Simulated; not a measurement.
Species: Tc II. Configuration: [Kr] 4d4 5s2 (not the ground configuration). Method: non-relativistic Kohn-Sham, r2SCAN, spin-polarised, spherical densities, point nucleus; open shells are filled with parallel spins first (spin-orbit coupling, left out, can overturn this in heavy ions); meta-GGA in the generalised Kohn-Sham scheme; relativity is left out, which matters for an element this heavy; computed with a radial shooting solver on a logarithmic mesh with Libxc functionals.

Unscreened Slater integrals over Kohn-Sham orbitals (eV). They are taken over the spin-up orbitals. Empty in this configuration: 5p.

integral,value
"F0(5s,5s)",8.3907
"F0(5s,4d)",10.116
"G2(5s,4d)",1.7618
"F0(5s,4p)",10.516
"G1(5s,4p)",0.73853
"F0(5s,4s)",10.608
"G0(5s,4s)",0.49527
"F0(5s,5p)",7.6297
"G1(5s,5p)",5.0376
"F0(4d,4d)",15.874
"F2(4d,4d)",7.9623
"F4(4d,4d)",5.2052
"F0(4d,4p)",17.860
"F2(4d,4p)",8.8176
"G1(4d,4p)",11.047
"G3(4d,4p)",6.7520
"F0(4d,4s)",18.364
"G2(4d,4s)",8.1236
"F0(4d,5p)",8.7494
"F2(4d,5p)",2.6450
"G1(4d,5p)",1.1266
"G3(4d,5p)",0.94504
"F0(4p,4p)",20.789
"F2(4p,4p)",10.976
"F0(4p,4s)",21.596
"G1(4p,4s)",14.773
"F0(4p,5p)",9.0145
"F2(4p,5p)",2.0087
"G0(4p,5p)",0.40587
"G2(4p,5p)",0.52212
"F0(4s,4s)",22.516
"F0(4s,5p)",9.0790
"G1(4s,5p)",0.55847
"F0(5p,5p)",7.0772
"F2(5p,5p)",3.8338

Derived for the open shells (J is the average intra-shell exchange parameter used in DFT+U). 4d: Racah B = F2/49 - 5 F4/441 = 0.1035 eV, C = 35 F4/441 = 0.4131 eV, C/B = 3.99, F4/F2 = 0.654, J = (F2 + F4)/14 = 0.9405 eV.

Timing: the run behind this needed 0.17 s of wall time on one thread (processor not recorded).
